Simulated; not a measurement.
Nudged elastic band run: CH$_{5}$BF$_{2}$Si

The input (input.yaml):

```yaml
crystal:
  periodic: [false, false, false]
  atoms:
    - { symbol: F, position_ang: [1.494196, -1.633329, -1.131924] }
    - { symbol: B, position_ang: [0.261732, -1.379257, -0.723404] }
    - { symbol: F, position_ang: [-0.467983, -2.416933, -0.347751] }
    - { symbol: C, position_ang: [-0.306932, 0.098324, -0.669085] }
    - { symbol: Si, position_ang: [0.021299, 0.952761, 0.968376] }
    - { symbol: H, position_ang: [-1.388518, 0.089346, -0.840393] }
    - { symbol: H, position_ang: [0.141265, 0.701425, -1.465773] }
    - { symbol: H, position_ang: [-0.579648, 0.213005, 2.045875] }
    - { symbol: H, position_ang: [-0.529138, 2.282149, 0.958295] }
    - { symbol: H, position_ang: [1.436827, 1.041408, 1.208785] }
basis:
  gaussian: { orbitals: STO-3G }
hamiltonian:
  xc: cam_b3lyp
neb:
  order_check: false
  images: 5
  f_tol: 0.05
  max_iterations: 60
  final_atoms:
    - { symbol: F, position_ang: [1.49544181, -1.63103287, -1.13392837] }
    - { symbol: B, position_ang: [0.26245894, -1.37901436, -0.72444063] }
    - { symbol: F, position_ang: [-0.46507349, -2.4183864, -0.34801728] }
    - { symbol: C, position_ang: [-0.30808115, 0.09769262, -0.66853897] }
    - { symbol: Si, position_ang: [0.02147658, 0.95279886, 0.96876825] }
    - { symbol: H, position_ang: [0.13815966, 0.70160808, -1.46572929] }
    - { symbol: H, position_ang: [-1.38996707, 0.08759197, -0.83789248] }
    - { symbol: H, position_ang: [-0.58276884, 0.21605294, 2.04644582] }
    - { symbol: H, position_ang: [-0.52551857, 2.28358966, 0.95605846] }
    - { symbol: H, position_ang: [1.43697214, 1.03799851, 1.21027549] }
  initial_path:
    images:
      - { positions_ang: [[1.494196, -1.633329, -1.131924], [0.261732, -1.379257, -0.723404], [-0.467983, -2.416933, -0.347751], [-0.306932, 0.098324, -0.669085], [0.021299, 0.952761, 0.968376], [-1.388518, 0.089346, -0.840393], [0.141265, 0.701425, -1.465773], [-0.579648, 0.213005, 2.045875], [-0.529138, 2.282149, 0.958295], [1.436827, 1.041408, 1.208785]] }
      - { positions_ang: [[1.5755115, -1.55708264, -0.98280563], [0.25879971, -1.31266202, -0.72513813], [-0.52500612, -2.3829852, -0.54595998], [-0.30186733, 0.16230006, -0.64996087], [0.03224029, 0.97296174, 0.99095727], [-1.41540408, 0.13922783, -0.79876577], [0.0652781, 0.34330093, -1.60543297], [-0.53921038, 0.2047442, 2.06982899], [-0.52982247, 2.31412016, 1.03640454], [1.46258078, 1.06497395, 1.21387355]] }
      - { positions_ang: [[1.656827, -1.48083629, -0.83368726], [0.25586742, -1.24606705, -0.72687226], [-0.58202925, -2.3490374, -0.74416896], [-0.29680266, 0.22627613, -0.63083675], [0.04318158, 0.99316248, 1.01353853], [-1.44229016, 0.18910966, -0.75713854], [-0.01070881, -0.01482315, -1.74509295], [-0.49877275, 0.19648339, 2.09378299], [-0.53050693, 2.34609132, 1.11451408], [1.48833456, 1.08853989, 1.2189621]] }
      - { positions_ang: [[1.7381425, -1.40458993, -0.68456888], [0.25293513, -1.17947207, -0.72860638], [-0.63905237, -2.3150896, -0.94237794], [-0.29173799, 0.29025219, -0.61171262], [0.05412288, 1.01336322, 1.0361198], [-1.46917624, 0.23899149, -0.71551131], [-0.08669571, -0.37294722, -1.88475292], [-0.45833513, 0.18822259, 2.11773698], [-0.5311914, 2.37806249, 1.19262362], [1.51408834, 1.11210584, 1.22405065]] }
      - { positions_ang: [[1.65724227, -1.48007091, -0.83435538], [0.25610973, -1.24598617, -0.7272178], [-0.58105941, -2.34952186, -0.74425772], [-0.29718571, 0.22606567, -0.63065474], [0.04324078, 0.9931751, 1.01366928], [-0.93339761, 0.39319702, -0.96558397], [-0.5211195, -0.21943416, -1.53579944], [-0.49981303, 0.19749937, 2.09397326], [-0.52930046, 2.34657154, 1.11376857], [1.48838294, 1.0874034, 1.21945893]] }
      - { positions_ang: [[1.57634204, -1.55555189, -0.98414187], [0.25928434, -1.31250027, -0.72582921], [-0.52306645, -2.38395413, -0.5461375], [-0.30263343, 0.16187915, -0.64959685], [0.03235868, 0.97298698, 0.99121876], [-0.39761897, 0.54740255, -1.21565663], [-0.95554329, -0.06592109, -1.18684596], [-0.54129094, 0.20677616, 2.07020954], [-0.52740952, 2.3150806, 1.03491352], [1.46267754, 1.06270095, 1.21486721]] }
      - { positions_ang: [[1.49544181, -1.63103287, -1.13392837], [0.26245894, -1.37901436, -0.72444063], [-0.46507349, -2.4183864, -0.34801728], [-0.30808115, 0.09769262, -0.66853897], [0.02147658, 0.95279886, 0.96876825], [0.13815966, 0.70160808, -1.46572929], [-1.38996707, 0.08759197, -0.83789248], [-0.58276884, 0.21605294, 2.04644582], [-0.52551857, 2.28358966, 0.95605846], [1.43697214, 1.03799851, 1.21027549]] }
```

Launched with:

```bash
$ dft run input.yaml --threads 1 --pin off --max-ram 2048MiB --backend cpu --events-out ev --progress --plain --runs-dir out
```

Output, in part (warnings, iteration lines):

```
NEB end point (image 0): max|allowed force component| = 2.771e-3 eV/Å (the criterion of neb.relax_end_points is 1.000e-2)
NEB end point (image 6): max|allowed force component| = 2.099e-2 eV/Å (the criterion of neb.relax_end_points is 1.000e-2)
NEB iter   1: max|band force component| = 5.109e1 eV/Å  barrier→ = 13.4757 eV  barrier← = 13.4757 eV  Δτ_max = 0.2000 Å  (160 SCF iters)
NEB iter   2: max|band force component| = 1.887e1 eV/Å  barrier→ = 9.1558 eV  barrier← = 9.1558 eV  Δτ_max = 0.2000 Å  (153 SCF iters)
NEB iter   3: max|band force component| = 9.969e0 eV/Å  barrier→ = 8.0576 eV  barrier← = 8.0576 eV  Δτ_max = 0.2000 Å  (157 SCF iters)
NEB iter   4: max|band force component| = 4.946e0 eV/Å  barrier→ = 6.3747 eV  barrier← = 6.3747 eV  Δτ_max = 0.1987 Å  (152 SCF iters)
NEB iter   5: max|band force component| = 5.473e0 eV/Å  barrier→ = 5.8831 eV  barrier← = 5.8831 eV  Δτ_max = 0.0999 Å  (149 SCF iters)
NEB iter   6: max|band force component| = 5.045e0 eV/Å  barrier→ = 6.0647 eV  barrier← = 6.0647 eV  Δτ_max = 0.1028 Å  (129 SCF iters)
NEB iter   7: max|band force component| = 3.445e0 eV/Å  barrier→ = 6.1299 eV  barrier← = 6.1299 eV  Δτ_max = 0.1012 Å  (129 SCF iters)
NEB iter   8: max|band force component| = 2.956e0 eV/Å  barrier→ = 6.1825 eV  barrier← = 6.1825 eV  Δτ_max = 0.1025 Å  (128 SCF iters)
NEB iter   9: max|band force component| = 2.078e0 eV/Å  barrier→ = 6.0837 eV  barrier← = 6.0837 eV  Δτ_max = 0.0999 Å  (131 SCF iters)
NEB iter  10: max|band force component| = 1.082e0 eV/Å  barrier→ = 5.9452 eV  barrier← = 5.9452 eV  Δτ_max = 0.0996 Å  (131 SCF iters)
NEB iter  11: max|band force component| = 6.109e-1 eV/Å  barrier→ = 5.8155 eV  barrier← = 5.8155 eV  Δτ_max = 0.0996 Å  (129 SCF iters)
NEB iter  12: max|band force component| = 1.601e0 eV/Å  barrier→ = 5.7476 eV  barrier← = 5.7476 eV  CI = image 3  Δτ_max = 0.0996 Å  (129 SCF iters)
NEB iter  13: max|band force component| = 1.192e0 eV/Å  barrier→ = 5.7651 eV  barrier← = 5.7651 eV  CI = image 3  Δτ_max = 0.1978 Å  (129 SCF iters)
NEB iter  14: max|band force component| = 4.932e-1 eV/Å  barrier→ = 5.7527 eV  barrier← = 5.7527 eV  CI = image 3  Δτ_max = 0.1977 Å  (148 SCF iters)
NEB iter  15: max|band force component| = 5.969e-1 eV/Å  barrier→ = 5.7103 eV  barrier← = 5.7103 eV  CI = image 3  Δτ_max = 0.0997 Å  (143 SCF iters)
NEB iter  16: max|band force component| = 4.916e-1 eV/Å  barrier→ = 5.6867 eV  barrier← = 5.6867 eV  CI = image 3  Δτ_max = 0.0999 Å  (131 SCF iters)
NEB iter  17: max|band force component| = 5.042e-1 eV/Å  barrier→ = 5.6641 eV  barrier← = 5.6641 eV  CI = image 3  Δτ_max = 0.0996 Å  (130 SCF iters)
NEB iter  18: max|band force component| = 4.235e-1 eV/Å  barrier→ = 5.6415 eV  barrier← = 5.6415 eV  CI = image 3  Δτ_max = 0.0999 Å  (129 SCF iters)
NEB iter  19: max|band force component| = 4.411e-1 eV/Å  barrier→ = 5.6257 eV  barrier← = 5.6257 eV  CI = image 3  Δτ_max = 0.0500 Å  (130 SCF iters)
NEB iter  20: max|band force component| = 2.280e-1 eV/Å  barrier→ = 5.6152 eV  barrier← = 5.6152 eV  CI = image 3  Δτ_max = 0.0406 Å  (129 SCF iters)
NEB iter  21: max|band force component| = 2.073e-1 eV/Å  barrier→ = 5.6028 eV  barrier← = 5.6028 eV  CI = image 3  Δτ_max = 0.0646 Å  (129 SCF iters)
NEB iter  22: max|band force component| = 2.755e-1 eV/Å  barrier→ = 5.5849 eV  barrier← = 5.5849 eV  CI = image 3  Δτ_max = 0.0598 Å  (130 SCF iters)
NEB iter  23: max|band force component| = 3.989e-1 eV/Å  barrier→ = 5.5521 eV  barrier← = 5.5521 eV  CI = image 3  Δτ_max = 0.0295 Å  (131 SCF iters)
NEB iter  24: max|band force component| = 4.388e-1 eV/Å  barrier→ = 5.5330 eV  barrier← = 5.5330 eV  CI = image 3  Δτ_max = 0.0594 Å  (134 SCF iters)
NEB iter  25: max|band force component| = 6.351e-1 eV/Å  barrier→ = 5.4602 eV  barrier← = 5.4602 eV  CI = image 3  Δτ_max = 0.0583 Å  (131 SCF iters)
NEB iter  26: max|band force component| = 8.848e-1 eV/Å  barrier→ = 5.3669 eV  barrier← = 5.3669 eV  CI = image 3  Δτ_max = 0.0584 Å  (133 SCF iters)
NEB iter  27: max|band force component| = 1.121e0 eV/Å  barrier→ = 5.2503 eV  barrier← = 5.2503 eV  CI = image 3  Δτ_max = 0.1179 Å  (132 SCF iters)
NEB iter  28: max|band force component| = 1.618e0 eV/Å  barrier→ = 4.9138 eV  barrier← = 4.9138 eV  CI = image 3  Δτ_max = 0.1966 Å  (131 SCF iters)
NEB iter  29: max|band force component| = 1.919e0 eV/Å  barrier→ = 4.1762 eV  barrier← = 4.1762 eV  CI = image 3  Δτ_max = 0.1920 Å  (135 SCF iters)
NEB iter  30: max|band force component| = 1.087e0 eV/Å  barrier→ = 3.6022 eV  barrier← = 3.6022 eV  CI = image 3  Δτ_max = 0.1959 Å  (135 SCF iters)
NEB iter  31: max|band force component| = 9.112e-1 eV/Å  barrier→ = 3.6617 eV  barrier← = 3.6617 eV  CI = image 3  Δτ_max = 0.1997 Å  (131 SCF iters)
NEB iter  32: max|band force component| = 9.719e-1 eV/Å  barrier→ = 3.6052 eV  barrier← = 3.6052 eV  CI = image 3  Δτ_max = 0.1969 Å  (131 SCF iters)
NEB iter  33: max|band force component| = 9.000e-1 eV/Å  barrier→ = 3.6206 eV  barrier← = 3.6206 eV  CI = image 3  Δτ_max = 0.1997 Å  (131 SCF iters)
NEB iter  34: max|band force component| = 5.804e-1 eV/Å  barrier→ = 3.5220 eV  barrier← = 3.5220 eV  CI = image 3  Δτ_max = 0.1970 Å  (130 SCF iters)
NEB iter  35: max|band force component| = 3.729e-1 eV/Å  barrier→ = 3.5181 eV  barrier← = 3.5180 eV  CI = image 3  Δτ_max = 0.1991 Å  (130 SCF iters)
NEB iter  36: max|band force component| = 4.557e-1 eV/Å  barrier→ = 3.5203 eV  barrier← = 3.5203 eV  CI = image 3  Δτ_max = 0.1971 Å  (130 SCF iters)
NEB iter  37: max|band force component| = 4.437e-1 eV/Å  barrier→ = 3.5125 eV  barrier← = 3.5125 eV  CI = image 3  Δτ_max = 0.1988 Å  (126 SCF iters)
NEB iter  38: max|band force component| = 5.495e-1 eV/Å  barrier→ = 3.5246 eV  barrier← = 3.5246 eV  CI = image 3  Δτ_max = 0.1969 Å  (131 SCF iters)
NEB iter  39: max|band force component| = 5.658e-1 eV/Å  barrier→ = 3.5236 eV  barrier← = 3.5236 eV  CI = image 3  Δτ_max = 0.1991 Å  (131 SCF iters)
NEB iter  40: max|band force component| = 5.810e-1 eV/Å  barrier→ = 3.5319 eV  barrier← = 3.5319 eV  CI = image 3  Δτ_max = 0.1266 Å  (129 SCF iters)
NEB iter  41: max|band force component| = 4.103e-1 eV/Å  barrier→ = 3.5019 eV  barrier← = 3.5019 eV  CI = image 3  Δτ_max = 0.1983 Å  (131 SCF iters)
NEB iter  42: max|band force component| = 4.480e-1 eV/Å  barrier→ = 3.5094 eV  barrier← = 3.5093 eV  CI = image 3  Δτ_max = 0.0999 Å  (130 SCF iters)
NEB iter  43: max|band force component| = 4.784e-1 eV/Å  barrier→ = 3.5106 eV  barrier← = 3.5106 eV  CI = image 3  Δτ_max = 0.1970 Å  (126 SCF iters)
NEB iter  44: max|band force component| = 4.611e-1 eV/Å  barrier→ = 3.5130 eV  barrier← = 3.5129 eV  CI = image 3  Δτ_max = 0.1994 Å  (129 SCF iters)
NEB iter  45: max|band force component| = 5.180e-1 eV/Å  barrier→ = 3.5110 eV  barrier← = 3.5110 eV  CI = image 3  Δτ_max = 0.1971 Å  (129 SCF iters)
NEB iter  46: max|band force component| = 4.914e-1 eV/Å  barrier→ = 3.5181 eV  barrier← = 3.5180 eV  CI = image 3  Δτ_max = 0.1994 Å  (130 SCF iters)
NEB iter  47: max|band force component| = 5.120e-1 eV/Å  barrier→ = 3.5128 eV  barrier← = 3.5128 eV  CI = image 3  Δτ_max = 0.1970 Å  (128 SCF iters)
NEB iter  48: max|band force component| = 5.093e-1 eV/Å  barrier→ = 3.5161 eV  barrier← = 3.5161 eV  CI = image 3  Δτ_max = 0.1993 Å  (130 SCF iters)
NEB iter  49: max|band force component| = 5.638e-1 eV/Å  barrier→ = 3.5130 eV  barrier← = 3.5129 eV  CI = image 3  Δτ_max = 0.1971 Å  (129 SCF iters)
NEB iter  50: max|band force component| = 5.316e-1 eV/Å  barrier→ = 3.5188 eV  barrier← = 3.5188 eV  CI = image 3  Δτ_max = 0.1993 Å  (131 SCF iters)
NEB iter  51: max|band force component| = 5.572e-1 eV/Å  barrier→ = 3.5151 eV  barrier← = 3.5151 eV  CI = image 3  Δτ_max = 0.1971 Å  (130 SCF iters)
NEB iter  52: max|band force component| = 5.446e-1 eV/Å  barrier→ = 3.5179 eV  barrier← = 3.5179 eV  CI = image 3  Δτ_max = 0.1992 Å  (130 SCF iters)
NEB iter  53: max|band force component| = 5.891e-1 eV/Å  barrier→ = 3.5160 eV  barrier← = 3.5160 eV  CI = image 3  Δτ_max = 0.1971 Å  (130 SCF iters)
NEB iter  54: max|band force component| = 5.276e-1 eV/Å  barrier→ = 3.5201 eV  barrier← = 3.5201 eV  CI = image 3  Δτ_max = 0.1994 Å  (131 SCF iters)
NEB iter  55: max|band force component| = 6.096e-1 eV/Å  barrier→ = 3.5174 eV  barrier← = 3.5174 eV  CI = image 3  Δτ_max = 0.1972 Å  (130 SCF iters)
NEB iter  56: max|band force component| = 5.703e-1 eV/Å  barrier→ = 3.5210 eV  barrier← = 3.5209 eV  CI = image 3  Δτ_max = 0.1992 Å  (130 SCF iters)
NEB iter  57: max|band force component| = 6.265e-1 eV/Å  barrier→ = 3.5187 eV  barrier← = 3.5187 eV  CI = image 3  Δτ_max = 0.1972 Å  (130 SCF iters)
NEB iter  58: max|band force component| = 5.675e-1 eV/Å  barrier→ = 3.5222 eV  barrier← = 3.5222 eV  CI = image 3  Δτ_max = 0.1993 Å  (130 SCF iters)
NEB iter  59: max|band force component| = 6.475e-1 eV/Å  barrier→ = 3.5200 eV  barrier← = 3.5199 eV  CI = image 3  Δτ_max = 0.1973 Å  (129 SCF iters)
NEB iter  60: max|band force component| = 6.055e-1 eV/Å  barrier→ = 3.5252 eV  barrier← = 3.5252 eV  CI = image 3  Δτ_max = 0.1992 Å  (131 SCF iters)
Error: NEB band did not converge after 60 iterations: max|band force component| = 6.06e-1 eV/Å (threshold 5.0e-2); raise `neb.max_iterations` in a new run, which can start from the last band evaluated (`neb.initial_path`, with `crystal.atoms` and `neb.final_atoms` set to its first and last images), …
```

The run ended unconverged. The band didn't meet its force threshold, so its energies are provisional: the largest band force was still 0.61 eV/Å, and over the last iterations the top stayed at 3.53 eV. Neighbouring images lie up to 1.7 Å apart, so the band is torn or far too coarse. Limits of this set-up: minimal basis.

Final band:

```json
{"image": "0", "path coordinate (Å)": "0.00", "energy (eV)": "0.00"}
{"image": "1", "path coordinate (Å)": "1.71", "energy (eV)": "0.04"}
{"image": "2", "path coordinate (Å)": "3.42", "energy (eV)": "3.12"}
{"image": "3", "path coordinate (Å)": "5.14", "energy (eV)": "3.53"}
{"image": "4", "path coordinate (Å)": "6.69", "energy (eV)": "2.79"}
{"image": "5", "path coordinate (Å)": "8.25", "energy (eV)": "0.04"}
{"image": "6", "path coordinate (Å)": "9.81", "energy (eV)": "0.00"}
```

Run time: 8.6 min on 1 thread of Arm Neoverse V2, with other jobs on the host, peak memory 0.1 GiB.
